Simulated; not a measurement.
Reactions of `CCCC`.

Program: an electronic-structure code. Geometries: PBE0-D4/def2-TZVP. ΔE: electronic, gas phase. CCSD(T)/CBS is the MP2 limit (def2-TZVPP, def2-QZVPP) plus CCSD(T) − MP2 in def2-TZVPP, frozen cores. This one scheme is used for every species. Open shells (•) are unrestricted, without spin–orbit coupling. Elements past krypton have def2 core potentials. For Br, Ga, In, Te outer-core shells are correlated without core-valence functions, which leaves a few kJ/mol of doubt a bond. Scalar relativity is left out up to krypton. Each species was taken in one conformer, which may not be the lowest.

Order these by ΔE at CCSD(T)/CBS, lowest first. (Estimate.)
A. `CCCC` + `[OH][Ga]([OH])[Br]` → `C[O][Ga]([OH])[Br]` + `CCC`
B. `CCCC` + H₂Te → `CC[TeH]` + `CC`
C. `CCCC` + `OC1=NC1` → `COC1=NC1` + `CCC`
D. `CCCC` + `C[NH][InH2]` → `CC[N](C)[InH2]` + `CC`
E. `CCCC` + `[CH3]`• → `C[CH]CC`• + CH₄
F. `CCCC` + NH₃ → `CCCN` + CH₄

E (-0.25 eV), B (-0.06 eV), D (+0.18 eV), F (+0.29 eV), C (+0.41 eV), A (+0.63 eV).

Largest T1 diagnostic: 0.016, for `C[NH][InH2]`.

Wall times of runs on species here: PBE0-D4/def2-TZVP vibrational analysis (16 runs), 1.5 s to 9.2 min each. They ran on 2 to 8 threads of various AMD EPYC and Arm Neoverse processors (where recorded), plus one NVIDIA H100 GPU for one of the runs. Some shared hosts and GPUs; development build.
